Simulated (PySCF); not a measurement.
Q: Give a PBE0-D3(BJ)/def2-SVP geometry of `[O+]#[C-]->[Ru+2]1234(<-[SH2])(<-[C-]#[O+])<-[cH]5[cH]->1[cH]->2[cH-]->3[cH]->45` ([RuCp(CO)2(H2S)]+). (Charge +1 and singlet state.)

A: 
```xyz
18
C7H7O2RuS angstrom
Ru     0.0623    0.1036   -0.4208
C      0.2835   -1.0142    1.5062
C     -1.0901   -0.6019    1.3607
C     -1.1160    0.8138    1.3338
C      0.2322    1.2945    1.4171
C      1.0856    0.1501    1.5639
H      0.6393   -2.0410    1.5903
H     -1.9560   -1.2620    1.3186
H     -2.0088    1.4336    1.2440
H      0.5428    2.3378    1.4527
H      2.1692    0.1742    1.6823
C      1.6500    0.4997   -1.3687
O      2.6234    0.7386   -1.9057
C     -0.9446    1.1773   -1.6060
O     -1.5757    1.8437   -2.2771
S     -0.3417   -1.9057   -1.6609
H     -1.0769   -1.5725   -2.7495
H      0.7653   -2.1526   -2.4032
```

Orientation and origin are arbitrary. Atoms count from 1 in this order. The 7 C–Ru bonds span 1.890 Å (Ru1–C14) to 2.239 Å (Ru1–C2), a spread of 0.349 Å. The C–C distances run from 1.415 Å (C2–C6) to 1.442 Å (C2–C3), a spread of 0.027 Å. S16 (sulfur bonded to Ru and 2 H) is pyramidal (angles 107.5°, 107.4° and 92.7°, sum 307.6°, 0.69 Å off the plane of its three neighbours). Ru1 (ruthenium bonded to 7 C and S) has angles from 36.9° to 154.3°.

Bonds between heavy atoms (Å): Ru1–C2 2.239, Ru1–C3 2.236, Ru1–C4 2.230, Ru1–C5 2.197, Ru1–C6 2.233, Ru1–C12 1.891, Ru1–C14 1.890, Ru1–S16 2.396, C2–C3 1.442, C2–C6 1.415, C3–C4 1.416, C4–C5 1.434, C5–C6 1.435, C12–O13 1.137, C14–O15 1.137.

Method used: PBE0-D3(BJ)/def2-SVP geometry optimisation, gas phase, def2 core potentials past Kr (PySCF 2.14.0).

Point group: near Cs, missed by 0.26 Å at most; the miss may be what the optimiser left on a soft mode. Stationary, but not proved a minimum. Torsions: Ru1–C2–C3–Ru1 0°, Ru1–C2–C6–Ru1 0°, Ru1–C3–C4–Ru1 0°, Ru1–C4–C5–Ru1 0°, Ru1–C5–C6–Ru1 0°.

On an Arm Neoverse V2 with one thread, no GPU, shared host with 96 logical CPUs at a one-minute load of 45, this took 10 min wall and 1.1 GiB of memory at its peak. These figures are those of the optimisation.
